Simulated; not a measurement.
The numbers below are computed, except where a source is named.
All-electron atom: Ds in [Rn] 5f14 6d7 7s1 7d2 (a chosen configuration; the ground configuration is not known).

Code: a radial shooting solver on a logarithmic mesh with Libxc functionals. Model: Dirac Kohn-Sham, PBE, spin-unpolarised, spherical densities, point nucleus; open shells are shared between the two j in proportion to 2j + 1.

Energy parts (eV):
total: -1229785.49
kinetic: 1757370.53
electron-nucleus: -3408044.49
Hartree: 439380.33
exchange-correlation: -18491.85

Orbitals (lengths in bohr, moments of r in powers of bohr; <r^-3> diverges for s and p1/2; r(max) is where P^2 peaks):
1s1/2: occ. 2; eigenvalue (eV) -183502.1; <r^4> 6.850e-08; <r^2> 0.0001481; r(max) 0.005465; small-component weight 1.99e-01
2s1/2: occ. 2; eigenvalue (eV) -36964.92; <r^4> 8.340e-06; <r^2> 0.002115; r(max) 0.03564; small-component weight 4.89e-02
2p1/2: occ. 2; eigenvalue (eV) -35776.09; <r^4> 4.460e-06; <r^2> 0.001384; r(max) 0.02363; small-component weight 4.90e-02
2p3/2: occ. 4; eigenvalue (eV) -25942.80; <r^4> 0.00001275; <r^2> 0.002538; r(max) 0.03534; <r^-3> 69060; small-component weight 3.74e-02
3s1/2: occ. 2; eigenvalue (eV) -9848.241; <r^4> 0.0003011; <r^2> 0.01398; r(max) 0.1025; small-component weight 1.71e-02
3p1/2: occ. 2; eigenvalue (eV) -9322.804; <r^4> 0.0002469; <r^2> 0.01232; r(max) 0.09374; small-component weight 1.71e-02
3p3/2: occ. 4; eigenvalue (eV) -6953.962; <r^4> 0.0005263; <r^2> 0.01832; r(max) 0.1165; <r^-3> 18600; small-component weight 1.36e-02
3d3/2: occ. 4; eigenvalue (eV) -6212.369; <r^4> 0.0003178; <r^2> 0.01343; r(max) 0.08818; <r^-3> 3366; small-component weight 1.35e-02
3d5/2: occ. 6; eigenvalue (eV) -5800.769; <r^4> 0.0003855; <r^2> 0.01495; r(max) 0.09376; <r^-3> 2276; small-component weight 1.28e-02
4s1/2: occ. 2; eigenvalue (eV) -2785.791; <r^4> 0.005695; <r^2> 0.06307; r(max) 0.2273; small-component weight 6.62e-03
4p1/2: occ. 2; eigenvalue (eV) -2540.436; <r^4> 0.005568; <r^2> 0.06165; r(max) 0.2223; small-component weight 6.50e-03
4p3/2: occ. 4; eigenvalue (eV) -1870.739; <r^4> 0.01069; <r^2> 0.08602; r(max) 0.2641; <r^-3> 5404; small-component weight 5.17e-03
4d3/2: occ. 4; eigenvalue (eV) -1512.260; <r^4> 0.01021; <r^2> 0.08194; r(max) 0.2501; <r^-3> 953.1; small-component weight 4.94e-03
4d5/2: occ. 6; eigenvalue (eV) -1402.684; <r^4> 0.01195; <r^2> 0.08891; r(max) 0.2609; <r^-3> 621.6; small-component weight 4.66e-03
4f5/2: occ. 6; eigenvalue (eV) -931.6468; <r^4> 0.009964; <r^2> 0.07673; r(max) 0.2139; <r^-3> 168.0; small-component weight 4.31e-03
4f7/2: occ. 8; eigenvalue (eV) -899.6703; <r^4> 0.01073; <r^2> 0.07981; r(max) 0.2185; <r^-3> 152.7; small-component weight 4.20e-03
5s1/2: occ. 2; eigenvalue (eV) -713.4164; <r^4> 0.08426; <r^2> 0.2463; r(max) 0.4544; small-component weight 2.47e-03
5p1/2: occ. 2; eigenvalue (eV) -607.2394; <r^4> 0.09373; <r^2> 0.2578; r(max) 0.4605; small-component weight 2.35e-03
5p3/2: occ. 4; eigenvalue (eV) -418.7842; <r^4> 0.1800; <r^2> 0.3573; r(max) 0.5398; <r^-3> 1512; small-component weight 1.81e-03
5d3/2: occ. 4; eigenvalue (eV) -270.7270; <r^4> 0.2444; <r^2> 0.4078; r(max) 0.5599; <r^-3> 238.8; small-component weight 1.57e-03
5d5/2: occ. 6; eigenvalue (eV) -243.9415; <r^4> 0.2899; <r^2> 0.4439; r(max) 0.5825; <r^-3> 152.3; small-component weight 1.46e-03
5f5/2: occ. 6; eigenvalue (eV) -71.3622; <r^4> 0.7164; <r^2> 0.6471; r(max) 0.6349; <r^-3> 29.22; small-component weight 1.02e-03
5f7/2: occ. 8; eigenvalue (eV) -66.0057; <r^4> 0.7962; <r^2> 0.6801; r(max) 0.6479; <r^-3> 26.01; small-component weight 9.82e-04
6s1/2: occ. 2; eigenvalue (eV) -131.8735; <r^4> 1.567; <r^2> 1.055; r(max) 0.9104; small-component weight 7.05e-04
6p1/2: occ. 2; eigenvalue (eV) -95.4198; <r^4> 2.182; <r^2> 1.230; r(max) 0.9631; small-component weight 6.06e-04
6p3/2: occ. 4; eigenvalue (eV) -58.3347; <r^4> 5.036; <r^2> 1.856; r(max) 1.162; <r^-3> 276.3; small-component weight 4.05e-04
6d3/2: occ. 2.8; eigenvalue (eV) -19.0514; <r^4> 18.03; <r^2> 3.309; r(max) 1.417; <r^-3> 26.47; small-component weight 2.27e-04
6d5/2: occ. 4.2; eigenvalue (eV) -16.2043; <r^4> 23.83; <r^2> 3.782; r(max) 1.501; <r^-3> 15.76; small-component weight 1.98e-04
7s1/2: occ. 1; eigenvalue (eV) -17.5460; <r^4> 58.02; <r^2> 6.264; r(max) 2.099; small-component weight 1.20e-04
7p1/2: occ. 0; eigenvalue (eV) -9.8710; <r^4> 131.8; <r^2> 9.174; r(max) 2.438; small-component weight 8.08e-05
7p3/2: occ. 0; eigenvalue (eV) -5.9997; <r^4> 386.9; <r^2> 15.57; r(max) 3.099; <r^-3> 27.06; small-component weight 4.77e-05
7d3/2: occ. 0.8; eigenvalue (eV) -1.2630; <r^4> 5235; <r^2> 57.24; r(max) 6.099; <r^-3> 0.8774; small-component weight 1.05e-05
7d5/2: occ. 1.2; eigenvalue (eV) -1.1659; <r^4> 6098; <r^2> 62.08; r(max) 6.395; <r^-3> 0.5606; small-component weight 9.76e-06

The highest occupied level is 7d5/2 at -1.166 eV. The configuration is held as typed, so some empty levels lie below it. Summed over all electrons, <r^2> = 182.6 bohr^2, which gives a Langevin (diamagnetic) susceptibility term of -145 x 10^-6 cm^3/mol.

Run time: the run behind this needed 0.35 s of wall time on one thread (processor not recorded).
